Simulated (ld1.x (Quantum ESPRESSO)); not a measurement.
# Pseudopotential generation for Eu: PAW, PW91, scalar-relativistic.

Eu (Z = 63), PAW, made with ld1.x (Quantum ESPRESSO) 7.5 (PW91, scalar-relativistic). Core [Kr] 4d10, reference 4f7 5s2 5p6 5d0.5 6s1.5 6p0. Waves: 5s (bound): rcut 1.80, rcutus 2.05 bohr; 6s (bound): rcut 1.80, rcutus 2.05 bohr; 5p (bound): rcut 2.15, rcutus 2.55 bohr; 6p (bound, empty): rcut 2.15, rcutus 2.55 bohr; 5d (bound): rcut 3.30, rcutus 3.70 bohr; 5d channel at 1.7 Ry: rcut 3.30, rcutus 3.70 bohr; 4f (bound): rcut 1.20, rcutus 1.55 bohr; 4f channel at 0.35 Ry: rcut 1.20, rcutus 1.55 bohr. Local part: all-electron potential smoothed inside 3.55 bohr (lloc = -1). Core correction: Bessel-smoothed model core inside 1.10 bohr. Augmentation charge: BESSEL, radius 0.90 bohr.

All-electron outer shells of the reference configuration (PW91, scalar-relativistic, ld1.x):

| shell | level (eV) | outermost node (bohr) | outermost maximum (bohr) |
| --- | --- | --- | --- |
| 4p | -257.81 | 0.30 | 0.55 |
| 4d | -134.33 | 0.27 | 0.57 |
| 5s | -44.12 | 0.67 | 1.23 |
| 5p | -23.26 | 0.72 | 1.41 |
| 6s | -3.47 | 1.67 | 3.65 |
| 4f | -2.23 | – | 0.60 |
| 5d | -1.30 | 0.82 | 2.19 |
| 6p | -1.14 | 2.03 | 5.05 |

(1) Estimate the cutoffs (Ry, on a coarse ladder) from which the occupation-weighted sum of valence levels, in a spherical-Bessel basis at the reference potential, stays within 10 and 1 mRy of its value at 400 Ry.

(2) What does a ghost test show?

(3) Is the overlap operator S = 1 + Σ q|β⟩⟨β| positive definite (Bessel basis up to 400 Ry)?

(4) Which valence shell sets the plane-wave cutoff?

Answers

(1) 60 Ry and 100 Ry.

(2) No extra level below or beside the all-electron valence levels (s, p, d, f tested).

(3) Yes: its lowest eigenvalue is 0.11 (p channel).

(4) 4f: its level needs 80 Ry to come within 1 mRy, against 18 Ry for 6s.

Test run stopped at test 1 of 7 (negative rho).

Time and hardware: the calculation behind this took 1.7 s (wall time) on one thread (processor not recorded).
